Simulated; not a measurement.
The numbers below are computed, except where a source is named.
The cadmium ion Cd2+, configuration [Kr] 4d8 4f2 (not the ground configuration). Code: a radial shooting solver on a logarithmic mesh with Libxc functionals. Model: scalar-relativistic Kohn-Sham, PBEsol, spin-polarised, spherical densities, point nucleus; open shells are filled with parallel spins first (spin-orbit coupling, left out, can overturn this in heavy ions).

Normalised radial functions P(r) = r R(r), r in bohr:

```
   r/bohr * 4s down, o 4d down, + 4f up (the largest magnitude, 1.26, reaches the edge; | marks zero, & curves that meet)
 0.001925                             & *
 0.002588                             & *
 0.003507                             &  *
 0.004753                             &   *
 0.006441                             &    *
  0.00866                             &    *
  0.01174                             &     *
  0.01591                             &     *
  0.02156                             &    *
  0.02922                             &  *
  0.03928                             &o
  0.05324                        *    + o
  0.07215                    *        +  o
  0.09778                   *         +    o
   0.1315                        *    +       o
   0.1782                             +     *    o
   0.2415                             +          o  *
   0.3273                             |+     o    *
   0.4435                          *o |+
   0.5963         *      o            | +
   0.8081  *      o                   |  +
    1.095        o*                   |   +
    1.484              o     *        |     +
    1.996                     o     * |      +
    2.705                          o  *        +
    3.666                            o*          +
    4.968                             &        +
    6.733                             &     +
    9.052                             & +
    12.27                             &
```

4s down: eigenvalue -143.33 eV, 3 radial nodes at r = 0.0381, 0.153, 0.426 bohr, <r> = 0.871 bohr, 90 % of the charge inside 1.26 bohr. 4d down: eigenvalue -46.553 eV, 1 radial node at r = 0.414 bohr, <r> = 1.16 bohr, 90 % of the charge inside 1.79 bohr. 4f up: eigenvalue -7.765 eV, 0 radial nodes, <r> = 4.21 bohr, 90 % of the charge inside 6.46 bohr.

Run time: the run behind this took 0.21 s (wall time) on one thread of Arm Neoverse V2. The host was shared with other jobs, which can slow a run.
